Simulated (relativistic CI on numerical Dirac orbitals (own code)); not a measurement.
# Slater and spin-orbit integrals, Mt86+

Computed by Dirac-Coulomb-Breit CI, separate exchange-only KLI orbitals for each configuration, a model potential for QED, unscaled Slater integrals (own radial code, finite nucleus).

Slater integrals F^k, G^k are unscaled and averaged over j, outside the closed core [Ne]; ζ comes from projecting the Hamiltonian with its Breit term on Σ l·s of the shell.

- 3s2 3p6 3d5: F^2(3d,3d) = 967210, F^4(3d,3d) = 624540, ζ(3d) = 1.4201e+06 cm⁻¹; <r>(3d) = 0.1054, <r^2>(3d) = 0.01287 (bohr units).
- 3s2 3p5 3d6: ζ(3p) = 1.2993e+07, F^2(3d,3d) = 966620, F^4(3d,3d) = 624130, F^2(3p,3d) = 847970, G^1(3p,3d) = 906430, G^3(3p,3d) = 600370, ζ(3d) = 1.4141e+06 cm⁻¹; <r>(3p) = 0.1136, <r^2>(3p) = 0.01518, <r>(3d) = 0.1054, <r^2>(3d) = 0.01288 (bohr units).
- 3s2 3p4 3d7: F^2(3p,3p) = 826390, ζ(3p) = 1.2994e+07, F^2(3d,3d) = 966000, F^4(3d,3d) = 623710, F^2(3p,3d) = 847720, G^1(3p,3d) = 906530, G^3(3p,3d) = 600330, ζ(3d) = 1.4081e+06 cm⁻¹; <r>(3p) = 0.1136, <r^2>(3p) = 0.01519, <r>(3d) = 0.1055, <r^2>(3d) = 0.0129 (bohr units).

(1) Give the Racah parameters of the d shell in 3s2 3p6 3d5.

Averages of the first 10 configurations, taken without configuration mixing, which lowers the lowest level and can move excited configurations by several eV; other configurations of the list can lie among them:

| Configuration | Parity | States | Average energy above the lowest level (eV) |
| --- | --- | --- | --- |
| 3s2 3p6 3d5 | even | 252 | 889.3 |
| 3s2 3p5 3d6 | odd | 1260 | 2513.7 |
| 3s2 3p4 3d7 | even | 1800 | 4152.0 |
| 3s 3p6 3d6 | even | 420 | 4560.1 |
| 3p6 3d7 | even | 120 | 8250.1 |
| 3s 3p5 3d7 | odd | 1440 | 6181.7 |
| 3s2 3p6 3d4 4s | even | 420 | 5239.2 |
| 3s2 3p6 3d4 4p | odd | 1260 | 6025.8 |
| 3s2 3p4 3d6 4s | even | 6300 | 8474.1 |
| 3s2 3p5 3d5 4s | odd | 3024 | 6849.7 |

## Answers

(1) B = F²/49 − 5F⁴/441 = 12658 cm⁻¹ and C = 35F⁴/441 = 49566 cm⁻¹.

The run behind this took 2.1 s on one thread (processor not recorded).
